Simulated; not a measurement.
## A barrier at the coupled-cluster level

Start structure (C2H9AlFN, singlet), relaxed at PBE0-D4/def2-TZVP:

```
atom    x (Å)    y (Å)    z (Å)
 Al1   0.1368   0.5537   0.0409
  C2   1.8902  -0.2884   0.3133
  C3  -0.7518   0.4914  -1.7100
  F4  -0.1268   1.9673   0.9258
  H5  -0.6087  -1.1500   1.8916
  N6  -1.1176  -0.5743   1.2293
  H7   2.2018  -0.2841   1.3637
  H8   2.6740   0.2361  -0.2433
  H9   1.9118  -1.3286  -0.0321
 H10  -1.7872   0.8474  -1.6719
 H11  -0.7666  -0.5187  -2.1357
 H12  -0.2348   1.1241  -2.4392
 H13  -1.7517  -1.1718   0.7103
 H14  -1.6694   0.0958   1.7572
```

The step: C₂H₆AlF ([CH3][Al]([CH3])[F]) + NH₃ → CH₅AlFN ([CH3][Al]([NH2])[F]) + CH₄; bonds formed: C2–H5; dative contacts that become bonds: Al1–N6; bonds broken: Al1–C2, H5–N6. Program: an electronic-structure code. Basis: def2-TZVPP and def2-QZVPP. Cores are frozen in the correlated methods. Extrapolation: Hartree–Fock as exp(−7.88 √X), correlation as X^−2.97. Energies below are by CCSD(T) at an estimated basis limit (MP2 extrapolated from triple and quadruple zeta, plus CCSD(T) − MP2 in triple zeta).

(1) What are the electronic barrier and the energy of the step, from the start structure to the end structure? (Judge from chemistry; the value comes from the calculation.)

T1 diagnostic: at most 0.011. The start structure is not quite a true minimum (one mode of 31i cm⁻¹).

Answers

(1) The calculation gives: Barrier 34.47 kcal/mol; step energy 2.62 kcal/mol (uphill); reverse barrier, their difference, 31.86 kcal/mol. Barrier and step energy count from the start structure, the reverse barrier from the end structure.

The saddle point: One imaginary mode of 1408i cm⁻¹.
```
  pair  start (Å)  saddle (Å)  end (Å)
Al1–N6       2.06        1.90     1.76
 C2–H5       3.08        1.43     1.09
Al1–C2       1.96        2.15     3.13
 H5–N6       1.01        1.35     2.98
```

Zero-point energy (harmonic, PBE0-D4): ZPE is 70.34 kcal/mol at the start and 67.19 kcal/mol at the saddle, so the barrier goes from 34.47 to 31.33 kcal/mol.

The step is the kind of exchange with an N–H group that builds nitride films in atomic layer and chemical vapour deposition.

Labels in which every atom is bracketed show which atoms are joined, not bond orders.

For scale, one of the runs: CCSD(T)/def2-TZVPP, 292 basis functions, launched by `dft run in.yaml --threads 8 --pin off --events-out ev --progress --plain --max-ram 19148MiB`. Hardware: 8 CPU threads of an Arm Neoverse V1, shared host. Wall time 2.5 min; peak host memory 9.5 GiB.
